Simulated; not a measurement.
The numbers below are computed, except where a source is named.
La10+, configuration [Kr] 4d10 5s1.

Code: a radial shooting solver on a logarithmic mesh with Libxc functionals. Model: scalar-relativistic Kohn-Sham, PBE, spin-polarised, spherical densities, point nucleus; open shells are filled with parallel spins first (spin-orbit coupling, left out, can overturn this in heavy ions).

Energy parts (eV):
part                      energy
total                 -230423.27
kinetic                243781.78
electron-nucleus      -550777.69
Hartree                 81975.55
exchange-correlation    -5402.92

Orbitals (lengths in bohr, moments of r in powers of bohr; <r^-3> diverges for s and p1/2; r(90%) holds 90 % of the orbital's charge):
| orbital | occ. | eigenvalue (eV) | r(90%) | <r> | <r^-3> |
|---|---|---|---|---|---|
| 1s up | 1 | -38901.69 | 0.0452 | 0.02507 | - |
| 1s down | 1 | -38901.57 | 0.0452 | 0.02507 | - |
| 2s up | 1 | -6315.764 | 0.166 | 0.1074 | - |
| 2s down | 1 | -6315.692 | 0.166 | 0.1074 | - |
| 2p up | 3 | -5675.820 | 0.153 | 0.09423 | 7489 |
| 2p down | 3 | -5675.746 | 0.153 | 0.09423 | 7489 |
| 3s up | 1 | -1464.434 | 0.418 | 0.2850 | - |
| 3s down | 1 | -1464.327 | 0.418 | 0.2850 | - |
| 3p up | 3 | -1260.059 | 0.424 | 0.2830 | 1488 |
| 3p down | 3 | -1259.950 | 0.424 | 0.2830 | 1488 |
| 3d up | 5 | -966.6238 | 0.406 | 0.2597 | 204.2 |
| 3d down | 5 | -966.5231 | 0.406 | 0.2597 | 204.2 |
| 4s up | 1 | -407.7152 | 0.933 | 0.6506 | - |
| 4s down | 1 | -407.4375 | 0.932 | 0.6502 | - |
| 4p up | 3 | -340.8127 | 0.997 | 0.6871 | 322.6 |
| 4p down | 3 | -340.4862 | 0.995 | 0.6863 | 323.1 |
| 4d up | 5 | -243.6383 | 1.12 | 0.7501 | 37.01 |
| 4d down | 5 | -243.1775 | 1.12 | 0.7482 | 37.18 |
| 5s up | 1 | -162.5036 | 1.92 | 1.371 | - |
| 5s down | 0 | -160.7868 | 1.92 | 1.368 | - |

The highest occupied level is 5s up at -162.50 eV. The density falls to 0.001 e/bohr^3 at r = 2.39 bohr.

Cost: the run behind this took 0.3 s on one thread (processor not recorded).
